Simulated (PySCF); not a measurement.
Screening by computed properties: pick the candidate that meets the target.

All species are isolated and taken at one optimised geometry, non-relativistic unless stated; the electronic structure was computed with PySCF and density fitting.

Dipoles, sizes and rotational constants follow the conformer. The torsions of the flexible species, by atom-mapped SMILES:
- `[CH3:1][O:2][Si:3]([CH3:4])([Cl:5])[O:6][CH3:7]`: C1–O2–Si3–C4 -178°, O2–Si3–O6–C7 172°
- `[CH2:1]=[CH:2][c:3]1[cH:4][cH:5][n:6][cH:7][cH:8]1`: C1–C2–C3–C4 0°
- `[SiH3:1][N:2]([SiH3:3])[P:4]1[CH2:5][CH2:6][CH2:7]1`: Si1–N2–P4–C5 -137°
- `[H]/[N:1]=[CH:2]/[CH:3]=[C:4]1[CH:5]=[CH:6][CH:7]=[CH:8]1`: N1–C2–C3–C4 180°
- `[H]/[N:8]=[CH:7]/[CH2:6][C:5]#[C:4][C:3]#[C:2][CH3:1]`: C5–C6–C7–N8 -129°
- `[CH2:1]=[CH:2][SiH2:3][Si@:4]([CH3:5])([NH2:6])[PH2:7]`: C1–C2–Si3–Si4 -117°, C2–Si3–Si4–C5 58°, H–N6–Si4–Si3 165°, H–N6–Si4–Si3 -60°, H–P7–Si4–Si3 -54°, H–P7–Si4–Si3 39°

Question: Wanted: dipole moment below 1.1 D (CAM-B3LYP/def2-SVPD) and electronic spatial extent ⟨r²⟩ about the centre of nuclear charge above 1000 bohr² (CAM-B3LYP/def2-SVPD), at GFN2-xTB geometries. Which candidate meets both?
A. `CC(F)=C1C=C1`
B. `C1C(C=CC=1)=C/C=N/[H]`
C. `CO[Si](C)(Cl)OC`
D. `C=Cc1ccncc1`
E. `C1P(CC1)N([SiH3])[SiH3]`
F. `C(=N\[H])/CC#CC#CC`

Answer: E. Computed values:
```
                species  dipole moment  electronic spatial extent ⟨r²⟩ about the centre of nuclear charge
C1P(CC1)N([SiH3])[SiH3]         1.04 D                                                         1471 bohr²
        CO[Si](C)(Cl)OC         1.23 D                                                         1179 bohr²
  C1C(C=CC=1)=C/C=N/[H]         1.66 D                                                         1117 bohr²
     C(=N\[H])/CC#CC#CC         2.15 D                                                         1913 bohr²
            C=Cc1ccncc1         2.53 D                                                          951 bohr²
           CC(F)=C1C=C1         3.09 D                                                          591 bohr²
```

Question: Wanted: smallest rotational constant below 0.9 GHz (GFN2-xTB) and HOMO energy above -7.5 eV (CAM-B3LYP/def2-SVPD), at GFN2-xTB geometries. Which candidate meets both?
A. `C=Cc1ccncc1`
B. `[H]/N=C/C=C1C=CC=C1`
C. `CO[Si](C)(Cl)OC`
D. `[SiH3]N([SiH3])P1CCC1`

Answer: D. Computed values:
```csv
species,smallest rotational constant,HOMO energy
[SiH3]N([SiH3])P1CCC1,0.855 GHz,-7.21 eV
[H]/N=C/C=C1C=CC=C1,1.001 GHz,-7.89 eV
C=Cc1ccncc1,1.221 GHz,-8.51 eV
CO[Si](C)(Cl)OC,1.296 GHz,-9.87 eV
```

Question: Wanted: HOMO–LUMO gap between 7.7 eV and 8.56 eV (CAM-B3LYP/def2-SVPD) and static isotropic polarisability above 99 au (CAM-B3LYP/def2-SVPD), at GFN2-xTB geometries. Which candidate meets both?
A. `[H]/N=C/C=C1C=CC=C1`
B. `n1ccc(cc1)C=C`
C. `CC(F)=C1C=C1`
D. `C(=C)[SiH2][Si@@](C)(P)N`
E. `[H]/N=C/CC#CC#CC`
F. `CO[Si](C)(Cl)OC`

Answer: D. Computed values:
```csv
species,HOMO–LUMO gap,static isotropic polarisability
[H]/N=C/C=C1C=CC=C1,6.30 eV,98.5 au
CC(F)=C1C=C1,7.52 eV,58.7 au
n1ccc(cc1)C=C,7.95 eV,88.7 au
C(=C)[SiH2][Si@@](C)(P)N,8.50 eV,131.0 au
[H]/N=C/CC#CC#CC,8.62 eV,100.0 au
CO[Si](C)(Cl)OC,10.84 eV,80.3 au
```

Question: Wanted: lowest singlet excitation below 3.7 eV (TDDFT CAM-B3LYP/def2-SVPD) and lowest triplet excitation (Tamm–Dancoff) below 3.2 eV (TDA CAM-B3LYP/def2-SVPD), at GFN2-xTB geometries. Which candidate meets both?
A. `[H]/N=C/C=C1C=CC=C1`
B. `[SiH3]N([SiH3])P1CCC1`
C. `CC(F)=C1C=C1`
D. `CO[Si](C)(Cl)OC`
E. `C=CC1=CC=NC=C1`

Answer: A. Computed values:
```csv
species,lowest singlet excitation,lowest triplet excitation (Tamm–Dancoff)
[H]/N=C/C=C1C=CC=C1,3.15 eV,2.15 eV
CC(F)=C1C=C1,4.20 eV,3.12 eV
C=CC1=CC=NC=C1,4.77 eV,3.36 eV
[SiH3]N([SiH3])P1CCC1,4.90 eV,4.27 eV
CO[Si](C)(Cl)OC,7.89 eV,7.68 eV
```

Time and hardware: 7 timed runs behind this (TDDFT CAM-B3LYP/def2-SVPD; inputs of 11 to 19 atoms) took 20 s to 2.1 min of wall time each (median 72 s), on one thread of various Arm Neoverse and Intel Xeon processors (where recorded). Some hosts were shared with other jobs, which can slow a run.
